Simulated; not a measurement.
Geometry optimisation, DFT r2SCAN-D3(BJ), scalar-relativistic, plane waves, PAW.

Input:

```yaml
crystal:
  lattice:
    - [7.4, 0.0, 0.0]
    - [-3.7, 6.408588, 0.0]
    - [0.0, 0.0, 13.9]
  atoms:
    - { symbol: Sn, position: [0.0, 0.0, 0.176259] }
    - { symbol: S, position: [0.3333333, 0.1666667, 0.2805755] }
    - { symbol: S, position: [0.1666667, 0.3333333, 0.0719424] }
    - { symbol: Sn, position: [0.0, 0.5, 0.176259] }
    - { symbol: S, position: [0.3333333, 0.6666667, 0.2805755] }
    - { symbol: S, position: [0.1666667, 0.8333333, 0.0719424] }
    - { symbol: Sn, position: [0.5, 0.0, 0.176259] }
    - { symbol: S, position: [0.8333333, 0.1666667, 0.2805755] }
    - { symbol: S, position: [0.6666667, 0.3333333, 0.0719424] }
    - { symbol: Sn, position: [0.5, 0.5, 0.176259] }
    - { symbol: S, position: [0.8333333, 0.6666667, 0.2805755] }
    - { symbol: S, position: [0.6666667, 0.8333333, 0.0719424] }
    - { symbol: P, position: [0.8181723, 0.4103975, 0.3640288], spin: 1.0 }
magnetization:
  spin_polarized: true
basis:
  ecutwfc: 500.0
kpoints:
  mp_grid: { grid: [2, 2, 1] }
hamiltonian:
  xc: r2scan
  dispersion: d3bj
scf:
  occupations: { method: gaussian, width: 0.02 }
  lower_state_search: "off"
relax:
  f_tol: 0.03
  max_steps: 60
  adjacent_minimum: "off"
output:
  write_density: true
  write_potential: true
  elf: true
  volumetric_format: npy
```

Launched with:

```bash
$ dft run input.yaml --threads 4 --pin off --max-ram 10240MiB --backend cpu --events-out ev --progress --plain --runs-dir out
```

Where does it end, and by what steps?

The run converged. Limits of this set-up: coarse k mesh, slab without dipole correction. After 10 steps the energy has fallen by 1.750 eV; P13 moved furthest, 0.90 Å. Joined: S2–P13 (3.32 → 2.16 Å).

```
step  energy less start (eV)  largest force component (eV/Å)  accepted
   0                  0.0000                           1.727       yes
   1                 -0.7004                           0.970       yes
   2                 -0.9453                           1.295       yes
   3                 -1.1141                           0.245       yes
   4                 -1.1497                           0.223       yes
   5                 -1.1994                           0.426       yes
   6                 -1.3289                           0.686       yes
   7                 -1.5513                           0.661       yes
   8                 -1.7447                           0.156       yes
   9                 -1.7487                           0.052       yes
  10                 -1.7498                           0.004       yes
```

```xyz
13
Lattice="7.4000 0.0000 0.0000 -3.7000 6.4086 0.0000 0.0000 0.0000 13.9000" Properties=species:S:1:pos:R:3
Sn 0.065 0.038 2.285
S 2.090 1.208 4.129
S 0.064 2.172 0.907
Sn -1.747 3.265 2.366
S 0.063 4.310 3.903
S -1.787 5.379 0.906
Sn 3.764 -0.007 2.367
S 5.439 1.207 4.128
S 3.764 2.174 0.975
Sn 1.875 3.265 2.367
S 3.764 4.108 4.128
S 1.917 5.380 0.908
P 3.765 2.174 5.091
```

The run took 9.1 min on 4 threads of Intel(R) Xeon(R) Platinum 8259CL CPU @ 2.50GHz (Skylake/Cascade Lake), with other jobs on the host, peak memory 3.1 GiB.
